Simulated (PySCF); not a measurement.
CH$_{6}$N, charge +3, singlet, geometry from GFN2-xTB of the parent state (a state made from the parent by changing its charge); BLYP/6-31G in PySCF.

Input for PySCF:
```python
from pyscf import gto, scf, dft

mol = gto.Mole()
mol.atom = '''
    C    -0.77071948    0.11205340   -0.02502897
    N     0.69755629   -0.10141635    0.02265301
    H    -1.22221644   -0.55838622   -0.75295779
    H    -0.98986314    1.13881131   -0.30956972
    H    -1.20846834   -0.08311829    0.95144588
    H     0.91217603   -1.07122392    0.29134982
    H     1.13138247    0.52994390    0.70965040
    H     1.11841225    0.08156726   -0.89831582
'''
mol.basis = '6-31g'
mol.charge = 3
mol.verbose = 4
mol.build()

mf = dft.RKS(mol)
mf.xc = 'blyp'
mf.kernel()
mf.analyze()
```

The log (banner, timings and long lists left out):

```
PySCF version 2.14.0

[INPUT] verbose = 4
[INPUT] num. atoms = 8
[INPUT] num. electrons = 16
[INPUT] charge = 3
[INPUT] spin (= nelec alpha-beta = 2S) = 0
[INPUT] symmetry False subgroup None
[INPUT] Mole.unit = angstrom
[INPUT] Symbol           X                Y                Z      unit          X                Y                Z       unit  Magmom
[...]
nuclear repulsion = 48.0331683579787
number of shells = 22
number of NR pGTOs = 68
number of NR cGTOs = 30
basis = 6-31g
ecp = {}

******** <class 'pyscf.dft.rks.RKS'> ********
method = RKS
initial guess = minao
damping factor = 0
level_shift factor = 0
DIIS = <class 'pyscf.scf.diis.CDIIS'>
diis_start_cycle = 1
diis_space = 8
diis_damp = 0
SCF conv_tol = 1e-09
SCF conv_tol_grad = None
SCF max_cycles = 50
direct_scf = True
direct_scf_tol = 1e-13
XC library pyscf.dft.libxc version 7.1.2
    S. Lehtola, C. Steigemann, M. J. T. Oliveira, and M. A. L. Marques,  SoftwareX 7, 1–5 (2018)
XC functionals = blyp
    A. D. Becke,  Phys. Rev. A 38, 3098 (1988)
    C. Lee, W. Yang, and R. G. Parr,  Phys. Rev. B 37, 785 (1988)
    B. Miehlich, A. Savin, H. Stoll, and H. Preuss,  Chem. Phys. Lett. 157, 200 (1989)
radial grids:
    Treutler-Ahlrichs [JCP 102, 346 (1995); DOI:10.1063/1.469408] (M4) radial grids

becke partition: Becke, JCP 88, 2547 (1988); DOI:10.1063/1.454033
pruning grids: <function nwchem_prune>
grids dens level: 3
symmetrized grids: False
atomic radii adjust function: <function treutler_atomic_radii_adjust>
small_rho_cutoff = 0
Set gradient conv threshold to 3.16228e-05
Initial guess from minao.
tot grids = 86872
init E= -96.3785154160103

WARN: HOMO -0.398422601910193 == LUMO -0.39842217874496

cycle= 1 E= -94.1960293510712  delta_E= 2.18  |g|= 0.489  |ddm|= 2.14
[...]
cycle= 2 E= -94.1819177275665  delta_E= 0.0141  |g|= 0.527  |ddm|= 1.79
[...]
cycle= 3 E= -94.2229639701942  delta_E= -0.041  |g|= 0.388  |ddm|= 1.45
[...]
cycle= 4 E= -94.256656773271  delta_E= -0.0337  |g|= 0.24  |ddm|=  1.6
[...]
cycle= 5 E= -94.2616364772477  delta_E= -0.00498  |g|= 0.173  |ddm|= 1.61
[...]
cycle= 6 E= -94.261584061898  delta_E= 5.24e-05  |g|= 0.196  |ddm|=  1.6
[...]
cycle= 7 E= -94.2676511059024  delta_E= -0.00607  |g|= 0.15  |ddm|= 1.59
[...]
cycle= 8 E= -94.2640163939245  delta_E= 0.00363  |g|= 0.168  |ddm|= 1.58
[...]
cycle= 9 E= -94.266133800793  delta_E= -0.00212  |g|= 0.156  |ddm|= 0.144
[...]
cycle= 10 E= -94.2658933368491  delta_E= 0.00024  |g|= 0.16  |ddm|= 0.0726
[...]
cycle= 11 E= -94.2674627373066  delta_E= -0.00157  |g|= 0.148  |ddm|= 0.0858
[...]
cycle= 12 E= -94.2637348396875  delta_E= 0.00373  |g|= 0.17  |ddm|= 1.59
[...]
cycle= 13 E= -94.258972275706  delta_E= 0.00476  |g|= 0.191  |ddm|= 0.285
[...]
cycle= 14 E= -94.2602312421384  delta_E= -0.00126  |g|= 0.192  |ddm|= 1.57
[...]
cycle= 15 E= -94.2628983920984  delta_E= -0.00267  |g|= 0.179  |ddm|= 1.41
[...]
cycle= 16 E= -94.2521234726458  delta_E= 0.0108  |g|= 0.219  |ddm|= 0.499
[...]
cycle= 17 E= -94.2689319096221  delta_E= -0.0168  |g|= 0.137  |ddm|=  1.6
[...]
cycle= 18 E= -94.2618104450192  delta_E= 0.00712  |g|= 0.177  |ddm|=  1.6
[...]
cycle= 19 E= -94.2647432436652  delta_E= -0.00293  |g|= 0.168  |ddm|= 1.59
[...]
cycle= 20 E= -94.2666656927991  delta_E= -0.00192  |g|= 0.155  |ddm|= 0.346
[...]
cycle= 21 E= -94.2569981228739  delta_E= 0.00967  |g|= 0.217  |ddm|=  1.6
[...]
cycle= 22 E= -94.2566538008872  delta_E= 0.000344  |g|= 0.203  |ddm|= 0.282
[...]
cycle= 23 E= -94.2658710963867  delta_E= -0.00922  |g|= 0.163  |ddm|= 1.57
[...]
cycle= 24 E= -94.2693182297323  delta_E= -0.00345  |g|= 0.134  |ddm|= 1.33
[...]
cycle= 25 E= -94.2594751072196  delta_E= 0.00984  |g|= 0.194  |ddm|= 0.767
[...]
cycle= 26 E= -94.2631217107165  delta_E= -0.00365  |g|= 0.171  |ddm|= 1.52
[...]
cycle= 27 E= -94.2684883695777  delta_E= -0.00537  |g|= 0.139  |ddm|= 0.793
[...]
cycle= 28 E= -94.2671287073234  delta_E= 0.00136  |g|= 0.15  |ddm|= 0.251
[...]
cycle= 29 E= -94.2590932430124  delta_E= 0.00804  |g|= 0.191  |ddm|= 0.519
[...]
cycle= 30 E= -94.2660762150797  delta_E= -0.00698  |g|= 0.158  |ddm|= 0.0689
[...]
cycle= 31 E= -94.2651349152242  delta_E= 0.000941  |g|= 0.167  |ddm|=  1.6
[...]
cycle= 32 E= -94.2675330210756  delta_E= -0.0024  |g|= 0.154  |ddm|= 0.112
[...]
cycle= 33 E= -94.2672009275776  delta_E= 0.000332  |g|= 0.156  |ddm|= 0.852
[...]
cycle= 34 E= -94.2669609457148  delta_E= 0.00024  |g|= 0.153  |ddm|= 0.652
[...]
cycle= 35 E= -94.2549539008496  delta_E= 0.012  |g|= 0.208  |ddm|= 1.59
[...]
cycle= 36 E= -94.2675595406422  delta_E= -0.0126  |g|= 0.148  |ddm|= 1.59
[...]
cycle= 37 E= -94.2581310967328  delta_E= 0.00943  |g|= 0.193  |ddm|= 1.59
[...]
cycle= 38 E= -94.2594059872921  delta_E= -0.00127  |g|= 0.185  |ddm|= 0.0304
[...]
cycle= 39 E= -94.2369265076164  delta_E= 0.0225  |g|= 0.268  |ddm|= 0.208

WARN: HOMO -1.2644685018016 == LUMO -1.26359225884509

cycle= 40 E= -94.2663845863935  delta_E= -0.0295  |g|= 0.16  |ddm|= 0.266
[...]
cycle= 41 E= -94.2643844126252  delta_E= 0.002  |g|= 0.174  |ddm|= 1.59
[...]
cycle= 42 E= -94.2643655710444  delta_E= 1.88e-05  |g|= 0.177  |ddm|= 0.161
[...]
cycle= 43 E= -94.2644592807244  delta_E= -9.37e-05  |g|= 0.176  |ddm|= 0.0384
[...]
cycle= 44 E= -94.2537222897829  delta_E= 0.0107  |g|= 0.212  |ddm|= 1.58
[...]
cycle= 45 E= -94.2620733476322  delta_E= -0.00835  |g|= 0.193  |ddm|= 1.58
[...]
cycle= 46 E= -94.2660778501439  delta_E= -0.004  |g|= 0.162  |ddm|= 0.0802
[...]
cycle= 47 E= -94.2419101123451  delta_E= 0.0242  |g|= 0.253  |ddm|=  1.6
[...]
cycle= 48 E= -94.232633490683  delta_E= 0.00928  |g|= 0.279  |ddm|= 0.0762
[...]
cycle= 49 E= -94.2081774795788  delta_E= 0.0245  |g|= 0.342  |ddm|=  0.1
[...]
cycle= 50 E= -94.2296393958613  delta_E= -0.0215  |g|= 0.289  |ddm|= 0.115
SCF not converged.
SCF energy = -94.2296393958613
**** SCF Summaries ****
Total Energy =                         -94.229639395861284
Nuclear Repulsion Energy =              48.033168357978688
One-electron Energy =                 -205.662466770255634
Two-electron Energy =                   63.399659016415669
Two-electron Coulomb Energy =           76.888288733121627
DFT Exchange-Correlation Energy =      -13.488629716705958
HOMO-LUMO gap [eV] =                     0.843902997576905
**** MO energy ****
[...]
 ** Mulliken pop on meta-lowdin orthogonal AOs  **
 ** Mulliken pop  **
[...]
 ** Mulliken atomic charges  **
charge of    0C =      0.28642
charge of    1N =     -0.04674
charge of    2H =      0.73168
charge of    3H =      0.33564
charge of    4H =      0.31897
charge of    5H =      0.42113
charge of    6H =      0.53549
charge of    7H =      0.41741

WARN: System has nonzero charge 3; the dipole moment is origin-dependent.
Location of origin: [0. 0. 0.]

Dipole moment(X, Y, Z, Debye): -1.97439, -1.04515, -1.43215
```

The run did not converge; its last values are not results.
